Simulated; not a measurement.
Computed with an electronic-structure code on PBE0-D4/def2-TZVP structures; ΔE is electronic, products minus reactants. CBS: MP2 limit from def2 TZ/QZ plus the TZ coupled-cluster correction, frozen cores. Each species was taken in one conformer, which may not be the lowest.

Reaction (isomerisation): `C=C(F)C(F)(F)F` → `FC(F)=CC(F)F`

```csv
level,ΔE (eV)
MP2/def2-TZVPP,0.28
MP2/CBS(def2),0.28
```

Task: What does CCSD(T)/CBS give? (Estimate.)

Result: the program gave: +0.30 eV. The listed levels differ from it by -0.02, -0.02 eV.

Largest T1 diagnostic among the species: 0.012.

Leaving LDA and LC-ωPBE aside and taking each functional with its dispersion term where it has one, the values, not all of them listed here, spread over 0.09 eV, from PBE-D4 to r2SCAN0-D4. LDA lies +0.05 eV from PBE without D4. From BLYP to BHLYP (50 % exact exchange), in def2-TZVPP and without D4, ΔE moves by +0.09 eV. At CCSD(T), def2-SVP lies +0.08 eV from the extrapolated value and def2-TZVPP +0.00 eV.

CCSD(T)/CBS has its own doubt, a few kJ/mol and more with outer-core shells, so smaller differences from it don't rank the levels.

Wall times of runs on species here (9 atoms): PBE-D4/def2-TZVPP single point (2 runs), 2 to 2.4 s each; CCSD(T)/def2-TZVPP single point (2 runs), 3.3 to 5.1 min each. They ran on 4 threads of Arm Neoverse V1 (where recorded). Some hosts were shared with other jobs. The program was a development build.
